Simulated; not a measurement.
Results of a calculation; reference values are marked as such.
All-electron atom: Fr3+ in [Hg] 6p4. Level of theory: scalar-relativistic Kohn-Sham, BLYP, spin-unpolarised, spherical densities, finite nucleus; Fermi nuclear charge, rms radius 5.6951 fm (a radial shooting solver on a logarithmic mesh with Libxc functionals).

X-ray form factor f0, the Fourier transform of the density (f0(0) = 84):

| sin(theta)/lambda (1/angstrom) | f0 (electrons) |
|---|---|
| 0.05 | 83.095 |
| 0.1 | 80.598 |
| 0.15 | 77.044 |
| 0.2 | 73.024 |
| 0.25 | 68.978 |
| 0.3 | 65.138 |
| 0.4 | 58.276 |
| 0.5 | 52.365 |
| 0.6 | 47.242 |
| 0.8 | 39.040 |
| 1 | 32.848 |
| 1.25 | 26.770 |
| 1.5 | 22.061 |
| 2 | 16.289 |

Run time: the run behind this needed 0.22 s (wall time) on one thread (processor not recorded).
